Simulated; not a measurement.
Geometry (Å), basis aug-cc-pV(Q+d)Z:
```xyz
8

O     -1.40625    -0.90498     0.18952
B     -0.50229     0.10912     0.10195
O     -0.95322     1.39468     0.25858
Si     1.40401    -0.35401    -0.33604
H     -2.30304    -0.59219     0.36882
H     -0.27625     2.07436     0.20328
H      1.90568    -1.68879     0.06222
H      2.40463     0.69961    -0.02425
```

Output of a run of the program:

```
Functional definition: HF
integrals: 1.04 GiB planned
429 factors; integrals over basis functions are off by at most 6.2e0 eV
1.03 GiB of device memory are held for the factors and their scratch space
mean field: 2.36 GiB planned
mean field evaluation 1: about -12671.4115 eV, gradient 3.4e1 eV
mean field evaluation 2: about -12674.6672 eV, gradient 2.1e1 eV
mean field evaluation 4: about -12676.1639 eV, gradient 8.0e-1 eV
mean field evaluation 8: about -12676.1797 eV, gradient 3.0e-6 eV
mean field -12676.17965068 eV, -465.8410099393 hartree, gradient 3.0e-6 eV, S^2 0.763240; 0 other end points of the search recorded, 0 dependent functions left out
8 core orbitals not correlated
1018 factors; their error is unknown
reference -12676.17965068 eV, -465.8410099393 hartree; 12, 11 occupied and 493, 494 virtual orbitals, 1018 factors
second order -20.16913947 eV of doubles, -0.00000000 eV of singles
Total energy: -12696.34879015 eV, -466.5822121436 hartree
```

### Question
Write an input that produces this run.

### Answer
Several could match; the one computed here: 
Input:
```yaml
crystal:
  periodic: [false, false, false]
  atoms:
    - {symbol: O, position_ang: [-1.40624756, -0.90498395, 0.18951522]}
    - {symbol: B, position_ang: [-0.50228948, 0.10911784, 0.10194932]}
    - {symbol: O, position_ang: [-0.95321769, 1.39468418, 0.25858347]}
    - {symbol: Si, position_ang: [1.40401104, -0.35401228, -0.33604243]}
    - {symbol: H, position_ang: [-2.30303861, -0.59219079, 0.36881813]}
    - {symbol: H, position_ang: [-0.27625424, 2.07435592, 0.20327736]}
    - {symbol: H, position_ang: [1.90568004, -1.68878977, 0.06221632]}
    - {symbol: H, position_ang: [2.40462768, 0.69960555, -0.02425410]}
basis:
  gaussian:
    orbitals: aug-cc-pV_Q+d_Z.json
    fitting: {mean_field: def2-universal-jkfit, correlation: aug-cc-pVQZ-RIFIT.json}
magnetization: {spin_polarized: true, initial_magnetization: 1}
correlation: {method: mp2, electrons: outside_noble_gas}
```
A basis named .json is the Basis Set Exchange file of that set.
